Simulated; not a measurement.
`C[SiH](N)Cl` + `BS` → `BS[SiH](C)Cl` + NH₃  (ligand exchange at the Si–N bond)

Isolated molecules relaxed with PBE0-D4/def2-TZVP; ΔE leaves out vibrations. CBS: MP2 limit from def2 TZ/QZ plus the TZ coupled-cluster correction, frozen cores. This one scheme is used for every species. Functionals use def2-TZVPP. B3LYP here is the variant with VWN-RPA as its local correlation; programs differ in this. HSE06 is defined as in plane-wave codes. Each species was taken in one conformer, which may not be the lowest.

```csv
level,ΔE (kcal/mol),difference from CCSD(T)/CBS
LDA (SPW92),2.4,0.9
PBE-D4,0.3,-1.2
revPBE-D4,-0.2,-1.7
BLYP-D4,2.0,0.5
B97M-V,1.7,0.2
PBE0-D4,0.8,-0.7
B3LYP-D4,2.5,1.0
r2SCANh-D4,1.9,0.4
r2SCAN0-D4,2.0,0.5
HSE06-D4,0.8,-0.7
BHLYP-D4,3.0,1.5
CAM-B3LYP-D4,4.1,2.6
ωB97X-V,2.6,1.1
ωB97M-V,2.5,1.0
B2PLYP,3.4,1.9
PBE-QIDH,1.6,0.1
PBE,1.5,0.0
revPBE,1.5,0.0
BLYP,4.3,2.8
r2SCAN,2.2,0.7
PBE0,1.9,0.4
B3LYP,4.4,2.9
r2SCAN0,2.4,0.9
HSE06,1.8,0.3
BHLYP,5.0,3.5
LC-ωPBE,3.1,1.6
RPA@PBE/def2-TZVPP,2.7,1.2
HF/def2-SVP,6.6,5.1
MP2/def2-SVP,3.3,1.8
CCSD(T)/def2-SVP,3.8,2.3
HF/def2-TZVPP,6.0,4.5
MP2/def2-TZVPP,1.1,-0.4
SCS-MP2/def2-TZVPP,2.4,0.9
CCSD/def2-TZVPP,3.1,1.6
HF/def2-QZVPP,6.2,4.7
MP2/def2-QZVPP,0.7,-0.8
SCS-MP2/def2-QZVPP,2.0,0.5
HF/CBS(def2),6.2,4.7
MP2/CBS(def2),0.4,-1.1
CCSD/CBS(def2),2.3,0.8
CCSD(T)/CBS,1.5,0
```

Largest T1 diagnostic among the species: 0.015.

At CCSD(T), def2-SVP lies +2.3 kcal/mol from the extrapolated value and def2-TZVPP +0.8 kcal/mol. From BLYP to BHLYP (50 % exact exchange), in def2-TZVPP and without D4, ΔE moves by +0.7 kcal/mol.

CCSD(T)/CBS has its own doubt, a few kJ/mol and more with outer-core shells, so smaller differences from it don't rank the levels.

Wall times of runs on species here (4 to 11 atoms): revPBE-D4/def2-TZVPP single point (4 runs), 0.55 to 2.1 s each on 2 to 4 threads; PBE0-D4/def2-TZVP vibrational analysis (4 runs), 7.5 s to 1.8 min each on 2 to 4 threads, plus one NVIDIA H100 GPU for one of the runs. The processor was AMD EPYC 7R13 (where recorded). Some hosts and some GPUs were shared with other jobs. The program was a development build.
